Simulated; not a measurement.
Reactions of C$_{2}$H$_{6}$ClFSi (`FC[SiH2]CCl`).

Isolated molecules relaxed with PBE0-D4/def2-TZVP; ΔE leaves out vibrations. CCSD(T)/CBS is the MP2 limit (def2-TZVPP, def2-QZVPP) plus CCSD(T) − MP2 in def2-TZVPP, frozen cores. This one scheme is used for every species, atoms too. For atomizations the MP2-based limit and the directly extrapolated one differ by several kJ/mol either way, and by 10 to 25 for some Ge, Se and Sn compounds, so smaller differences from it don't rank the levels. Functionals use def2-TZVPP. B3LYP here is the variant with VWN-RPA as its local correlation; programs differ in this. No spin–orbit coupling; open shells (•) take unrestricted orbitals. Spin–orbit coupling would lower the free atoms: a little for C, Cl, F, Si. Bonds to Ge, Se are less sure, by a few kJ/mol each and by 10 to 20 or more in all where they break to atoms, as the def2 sets lack core-valence functions. Scalar relativity is left out up to krypton. One conformer a species, not always the lowest. Close contacts that the SMILES don't draw, and that count in the energies: Cl···Al 2.61 Å in `[AlH2][NH][SiH2]CCl`.

| reaction | CCSD(T)/CBS(def2) (kJ/mol) |
| --- | --- |
| `FC[SiH2]CCl` + H₂Se → `ClC[SiH2][SeH]` + `CF` | -86 |
| `FC[SiH2]CCl` + H₂ → `C[SiH2]CF` + HCl | -94 |
| `FC[SiH2]CCl` + CH₃SH → `CS[SiH2]CF` + `CCl` | ? |
| `FC[SiH2]CCl` + `[NH2][AlH2]` → `[AlH2][NH][SiH2]CCl` + `CF` | -91 |
| `FC[SiH2]CCl` + PH₃ → `P[SiH2]CCl` + `CF` | -41 |
| `FC[SiH2]CCl` + `O[BH][GeH3]` → `O[B]([GeH3])CCl` + `FC[SiH3]` | ? |
| `FC[SiH2]CCl` → 2 C• + Cl• + F• + 6 H• + Si• | 3800 |
| `FC[SiH2]CCl` + CH₃NH₂ → `CN[SiH2]CCl` + `CF` | -73 |
| `FC[SiH2]CCl` + BH₃ → `BC[SiH2]CF` + HCl | ? |

(1) Fill in the missing values. (Best estimate.)

Largest T1 diagnostic: 0.013, for `O[BH][GeH3]`.

## Answers

(1) The calculation gave: `FC[SiH2]CCl` + CH₃SH → `CS[SiH2]CF` + `CCl`: -66.9 kJ/mol; `FC[SiH2]CCl` + `O[BH][GeH3]` → `O[B]([GeH3])CCl` + `FC[SiH3]`: -12.1 kJ/mol; `FC[SiH2]CCl` + BH₃ → `BC[SiH2]CF` + HCl: -100.5 kJ/mol.

Wall-clock times of runs on species here (2 to 13 atoms): PBE0-D4/def2-TZVPP single point (21 runs), 0.05 to 5 s each; CCSD(T)/def2-QZVPP single point (9 runs), 0.15 to 77 s each; PBE0-D4/def2-TZVP relaxation (21 runs), 0.15 to 44 s each; CCSD(T)/def2-TZVPP single point (21 runs), 0.1 s to 8.8 min each; MP2/def2-QZVPP single point (12 runs), 4.9 to 37 s each; PBE0-D4/def2-TZVP vibrational analysis (18 runs), 0.15 s to 3.4 min each. They ran on 2 to 4 threads of various AMD EPYC, Arm Neoverse and Intel Xeon processors (where recorded). Some hosts were shared, and the program was a development build.
